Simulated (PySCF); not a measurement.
Level of theory: PySCF with PBE-D3(BJ)/def2-TZVP // PBE-D3(BJ)/def2-SVP. Isolated molecules, 0 K electronic values unless said otherwise. One relaxed conformer stands for a flexible species; it need not be the lowest. Excitations are Tamm–Dancoff values on a coarser integration grid. The basis has no diffuse functions, so Rydberg states are missing or too high.

Reference species (SMILES): `[SiH3]c1c(S)ccc2cccnc12` (C–C–S–H torsion 0°) (neutral, multiplicity 1).

The S1 excitation (TDA) is 3.24 eV. The HOMO comes out as -5.51 eV and the S1 oscillator strength is 0.071.

After one change: the S1 excitation (TDA) increases by 0.19 eV; the HOMO decreases by 0.14 eV; the S1 oscillator strength falls by 0.024.

Name the change that produced these shifts. The new species is one of these.
(A) `[SiH3]c1cc(S)c2ncccc2c1` (C–C–S–H torsion 180°)
(B) `[SiH3]c1cc2ccccc2nc1S` (N–C–S–H torsion 0°)
(C) `[SiH3]c1ccc(S)c2ncccc12` (C–C–S–H torsion 180°)

B, `[SiH3]c1cc2ccccc2nc1S` (N–C–S–H torsion 0°)
